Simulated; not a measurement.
Two isomers of C2H8B2: A = `CBBC`, B = `BB(C)C`.

Program: an electronic-structure code. Geometries: PBE0-D4/def2-TZVP. ΔE: electronic, gas phase. CCSD(T)/CBS is the MP2 limit (def2-TZVPP, def2-QZVPP) plus CCSD(T) − MP2 in def2-TZVPP, frozen cores. DFT in def2-TZVPP. B3LYP here is the variant with VWN-RPA as its local correlation; programs differ in this. One conformer a species, not always the lowest.

A:

```xyz
12

C     0.424   -1.709   -0.902
B    -0.009   -0.949    0.394
B     0.290    0.633    0.757
C    -0.566    1.869    0.324
H     1.155   -1.205   -1.537
H     0.759   -2.731   -0.702
H    -0.498   -1.823   -1.493
H    -0.647   -1.588    1.198
H     1.283    0.873    1.403
H     0.019    2.362   -0.469
H    -1.552    1.652   -0.089
H    -0.657    2.618    1.115
```

B:

Z-matrix (Å, degrees):
```
C
B 1 1.574
H 1 1.092 2 116.2
H 1 1.101 2 105.3 3 -117.4
H 1 1.094 2 112.9 3 127.4
C 2 1.574 1 117.9 3 -157.0
B 2 1.652 1 121.0 3 23.0
H 6 1.101 2 105.3 1 85.5
H 6 1.092 2 116.2 1 -157.1
H 6 1.094 2 112.8 1 -29.7
H 7 1.202 2 122.3 1 86.1
H 7 1.202 2 122.3 1 -93.9
```

(1) Which is lower in electronic energy at CCSD(T)/CBS, and by how much? (An estimate is asked.)

(2) Give E(B) − E(A) in kJ/mol with MP2/def2-TZVPP, PBE-D4, r2SCAN-D4, LDA (SPW92), CCSD(T)/def2-TZVPP, CCSD/def2-TZVPP, B3LYP. (An estimate is asked.)

(3) Does the order hold for the free energy at 298.15 K (harmonic terms from PBE0-D4)? (Best estimate.)

Largest T1 diagnostic: 0.011.

## Answers

(1) The calculation gave: B, by 0.8 kJ/mol. So small a gap doesn't settle the order.

(2) Computed: MP2/def2-TZVPP -1.8, PBE-D4 2.2, r2SCAN-D4 1.0, LDA (SPW92) 2.7, CCSD(T)/def2-TZVPP -1.0, CCSD/def2-TZVPP -0.7, B3LYP 2.9. The order is the other way round with PBE-D4, r2SCAN-D4, LDA (SPW92), B3LYP.

(3) The calculation gave: Too close to call: G(B) − G(A) = +0.6 kJ/mol, for one conformer each.

Leaving LDA and LC-ωPBE aside and taking each functional with its dispersion term where it has one, the values, not all of them listed here, spread over 2.0 kJ/mol, from BHLYP-D4 to PBE-D4.

Wall times of runs on species here (12 atoms): LC-wPBE/def2-TZVPP single point (2 runs), 2.6 to 3.1 s each; PBE0-D4/def2-TZVPP single point (2 runs), 2.7 to 3.1 s each; BHLYP-D4/def2-TZVPP single point (2 runs), 2.6 to 3.4 s each; MP2/def2-QZVPP single point (2 runs), 22 to 28 s each; PBE0-D4/def2-TZVP relaxation (2 runs), 22 to 30 s each; CCSD(T)/def2-TZVPP single point (2 runs), 5.7 to 7 min each. They ran on 2 threads of Arm Neoverse V1 or Arm Neoverse V2. The hosts were shared with other jobs. The program was a development build.
